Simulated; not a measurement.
Input:

Input:
```yaml
crystal:
  periodic: [false, false, false]
  atoms:
    - {symbol: Li, position_ang: [-1.09905452, -0.98031635, -0.42148302]}
    - {symbol: O, position_ang: [0.35055651, 0.32100927, 0.03179574]}
    - {symbol: H, position_ang: [0.49271153, 0.37287484, 1.01008312]}
basis:
  gaussian:
    orbitals: STO-3G
hamiltonian:
  xc: {name: PBE0}
magnetization: {spin_polarized: true, initial_magnetization: 2}
```

Question: Which total energy does the run end on?

Answer: -81.99738 Eh (unrestricted PBE0/STO-3G), for the triplet state of LiOH (⟨S²⟩ = 2.00); the molecule's ground state is a closed-shell singlet. The basis has 11 functions.
